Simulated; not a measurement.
Reactions of `C=C[CH2][SnH2][F]`.

Gas-phase electronic energies from the program, PBE0-D4/def2-TZVP geometries. CBS: MP2 limit from def2 TZ/QZ plus the TZ coupled-cluster correction, frozen cores. This one scheme is used for every species. Functionals use def2-TZVPP. B3LYP here is the variant with VWN-RPA as its local correlation; programs differ in this. def2 core potentials past Kr. For As, I, Sn outer-core shells are correlated without core-valence functions, which leaves a few kJ/mol of doubt a bond. Scalar relativity is left out up to krypton. Each species was taken in one conformer, which may not be the lowest.

| reaction | CCSD(T)/CBS(def2) (eV) |
| --- | --- |
| `C=C[CH2][SnH2][F]` + `BI` → `C=CBI` + `[CH3][SnH2][F]` | -0.68 |
| `C=C[CH2][SnH2][F]` + H₂O → `C=CCO` + `[F][SnH3]` | 0.91 |
| `C=C[CH2][SnH2][F]` + `S[Si](Cl)(Cl)Cl` → `C=CS[Si](Cl)(Cl)Cl` + `[CH3][SnH2][F]` | 0.10 |
| `C=C[CH2][SnH2][F]` + H₂S → `[F][SnH2][SH]` + `C=CC` | -0.76 |
| `C=C[CH2][SnH2][F]` + `N=C=O` → `O=C=[N][SnH2][F]` + `C=CC` | ? |
| `C=C[CH2][SnH2][F]` + `[AsH3]` → `[F][SnH2][AsH2]` + `C=CC` | -0.71 |
| `C=C[CH2][SnH2][F]` + `BN[SiH3]` → `BN([SiH3])CC=C` + `[F][SnH3]` | ? |

**Question.** Fill in the missing values. (Estimate.)

**Answer.** The program gave: `C=C[CH2][SnH2][F]` + `N=C=O` → `O=C=[N][SnH2][F]` + `C=CC`: -0.62 eV; `C=C[CH2][SnH2][F]` + `BN[SiH3]` → `BN([SiH3])CC=C` + `[F][SnH3]`: +0.66 eV.

Largest T1 diagnostic: 0.018, for `N=C=O`.

Wall times of runs on species here (3 to 16 atoms): PBE0-D4/def2-TZVPP single point (18 runs), 0.2 to 6 s each on 2 to 4 threads, plus one NVIDIA H100 GPU for one of the runs; PBE0-D4/def2-TZVP vibrational analysis (17 runs), 0.8 s to 3.5 min each on 2 to 4 threads. They ran on various AMD EPYC, Arm Neoverse and Intel Xeon processors (where recorded). Some hosts and some GPUs were shared, so the times are rough. The program was a development build.
